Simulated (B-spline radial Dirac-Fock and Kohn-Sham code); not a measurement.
# Electron-impact ionisation of K⁺

System: K⁺ in the configuration [Ne] 3s2 3p6.

Calculated with a B-spline atomic structure program, using the relativistic binary-encounter-Bethe (RBEB) model with Dirac-Fock orbital kinetic energies; direct ionisation only. For shells bound by less than 100 eV the term U + B of the denominator is divided by n when n is 3 or more, and by 2 for n = 1, 2 in singly charged ions. Excitation-autoionisation and multiple ionisation are left out; it is a semi-empirical estimate, least reliable for totals near the maximum.

Orbital inputs (open shells are filled statistically over j, and the NIST value is set on the highest orbital of the configuration average):

```tsv
subshell	N	B (eV)	source of B	U (eV)
1s	2	3657.2	Dirac-Fock −ε	4748.5
2s	2	403.4	Dirac-Fock −ε	793.7
2p1/2	2	321.6	Dirac-Fock −ε	759.6
2p3/2	4	318.6	Dirac-Fock −ε	747.9
3s	2	53.80	Dirac-Fock −ε	132.8
3p1/2	2	31.92	NIST ionisation energy + computed splitting	106.5
3p3/2	4	31.63	NIST ionisation energy	105.0
```

| T (eV) | total (b) | K shell (b) | L shell (b) | M shell (b) |
| --- | --- | --- | --- | --- |
| 40 | 2.12e+07 | – | – | 2.12e+07 |
| 50 | 4.18e+07 | – | – | 4.18e+07 |
| 70 | 6.85e+07 | – | – | 6.85e+07 |
| 100 | 8.49e+07 | – | – | 8.49e+07 |
| 150 | 8.86e+07 | – | – | 8.86e+07 |
| 200 | 8.44e+07 | – | – | 8.44e+07 |
| 300 | 7.31e+07 | – | – | 7.31e+07 |
| 500 | 5.64e+07 | – | 274000 | 5.61e+07 |
| 1000 | 3.63e+07 | – | 646000 | 3.57e+07 |
| 2000 | 2.20e+07 | – | 722000 | 2.13e+07 |
| 3000 | 1.61e+07 | – | 663000 | 1.54e+07 |
| 5000 | 1.07e+07 | 551 | 539000 | 1.02e+07 |
| 10000 | 6.10e+06 | 1550 | 363000 | 5.73e+06 |
| 15000 | 4.37e+06 | 1750 | 277000 | 4.09e+06 |
| 20000 | 3.45e+06 | 1760 | 227000 | 3.22e+06 |
| 30000 | 2.49e+06 | 1620 | 170000 | 2.31e+06 |
| 50000 | 1.67e+06 | 1360 | 118000 | 1.55e+06 |
| 100000 | 1.01e+06 | 995 | 73800 | 936000 |
| 200000 | 668000 | 741 | 50000 | 618000 |
| 300000 | 555000 | 647 | 42000 | 513000 |
| 1e+06 | 427000 | 558 | 33300 | 393000 |

On this grid the total peaks at 150 eV with 0.886 × 10⁻¹⁶ cm², about 4.7 times the lowest threshold.
